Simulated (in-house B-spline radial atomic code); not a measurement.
Configurations of Ra4+, with energies counted from [Xe] 4f14 5d10 6s2 (6p1/2)2 (6p3/2)2. Method: Dirac-Hartree-Fock, average of each configuration as written, Fermi nucleus of rms radius 5.7211 fm. Calculated with a radial B-spline atomic code at the basis-set limit. Energies include first-order Breit, QED and recoil terms.

Occupations are held fixed; configurations that lie above the ionisation limit could autoionise.

```tsv
configuration	E - E(ref) (eV)	highest orbital	its <r> (bohr)
[Xe] 4f14 5d10 6s2 (6p1/2)1 (6p3/2)2 10s1	50.693	10s1/2	12.21
[Xe] 4f14 5d10 6s1 (6p3/2)4 (6g9/2)1	81.086	6g9/2	8.479
[Xe] 4f14 (5d3/2)4 (5d5/2)5 6s2 (6p3/2)4 (7g9/2)1	121.08	7g9/2	12.28
[Kr] 4d10 4f14 5s2 (5p1/2)1 (5p3/2)4 5d10 6s2 (6p1/2)2 (6p3/2)2 7s1	213.46	7s1/2	3.326
[Xe] (4f5/2)5 (4f7/2)8 5d10 6s2 (6p1/2)2 (6p3/2)2 (7g7/2)1	326.6	7g7/2	12.35
```

Task: Order these further configurations by energy, lowest first.
A. [Xe] 4f14 5d10 6s2 (6p3/2)4
B. [Kr] (4d3/2)3 (4d5/2)6 4f14 5s2 5p6 5d10 6s2 (6p1/2)1 (6p3/2)3 (7g9/2)1
C. [Xe] 4f14 5d10 6s2 (6p1/2)2 (6p3/2)1 (7f5/2)1
D. [Xe] 4f14 (5d3/2)3 (5d5/2)6 6s2 (6p3/2)4 (9f7/2)1
E. [Xe] 4f14 5d10 6s2 (6p1/2)2 (6p3/2)1 (10p1/2)1

Result: A (13.743 eV), C (40.789 eV), E (44.814 eV), D (127.07 eV), B (688.29 eV).

Task: How far above the reference does [Xe] 4f14 5d10 6s1 (6p3/2)4 (8f5/2)1 lie?

Result: 82.309 eV; its least bound orbital is 8f5/2 with <r> = 10.98 bohr.

Run times: 12 timed runs behind this took 1 to 1.5 s of wall time each (median 1.4 s), on one thread (processor not recorded).
